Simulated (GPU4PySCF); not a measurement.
Al2(mu-Me)2(OMe)4 (C6H18Al2O4), SMILES C[O][Al]([CH3])[O]C.C[O][Al]([CH3])[O]C (of the two monomers; the molecule is their bridged dimer), neutral, multiplicity 1. Atoms are numbered in the order given.

```xyz
30

Al     1.0001     0.0759    -0.6909
Al    -1.1576     0.1657     0.6151
C     -0.1227     1.7823    -0.1985
H      0.8806     2.2282    -0.1744
H     -0.6036     2.2808     0.6551
H     -0.6181     2.1210    -1.1099
O      2.4208    -0.0370     0.2342
C      2.6124    -0.2577     1.6075
H      3.6842    -0.3147     1.8217
H      2.1792     0.5478     2.2125
H      2.1508    -1.1995     1.9358
O      1.1200     0.1301    -2.3799
C      2.2093    -0.0924    -3.2400
H      2.3361     0.7630    -3.9126
H      3.1472    -0.2360    -2.6899
H      2.0323    -0.9826    -3.8548
C     -0.2732    -1.5424    -0.2452
H     -0.8061    -2.0261     0.5853
H      0.6802    -2.0877    -0.2496
H     -0.8042    -1.7963    -1.1645
O     -0.8090     0.2165     2.2752
C     -1.0044    -0.6865     3.3280
H     -0.4569    -0.3435     4.2117
H     -2.0647    -0.7695     3.5950
H     -0.6360    -1.6926     3.0802
O     -2.7481     0.2006     0.0272
C     -3.2248     0.1252    -1.2911
H     -3.9962     0.8853    -1.4536
H     -2.4329     0.2854    -2.0369
H     -3.6722    -0.8572    -1.4839
```
Charge 0, spin multiplicity 1.

Geometry: ωB97X-D3(BJ)/def2-TZVP. The isomer is the one that the SMILES or the coordinates give; other isomers of the formula were not compared. Other conformers were not sampled.

These are CAM-B3LYP/def2-TZVPD run with GPU4PySCF values and carry that method's errors.

The molecule is in vacuum.

Q: Estimate the frontier levels, gap, dipole moment and polarisability. (An estimate is asked for; the answer gives what the named calculation found.)

A: 
```
Property                                                                                                          Result
---------------------------------------------------------------------------------------------  -------------------------
highest occupied level                                                                                          -9.12 eV
lowest empty level                                                                                               0.38 eV
orbital gap                                                                                                      9.49 eV
dipole moment                                                                                                     0.95 D
quadrupole, principal values (traceless, Buckingham form, about the centre of nuclear charge)     -10.70, 1.17, 9.53 D·Å
mean static polarisability                                                                        132.4 bohr³ (19.62 Å³)
polarisability, principal values                                                               121.4, 134.2, 141.6 bohr³
```
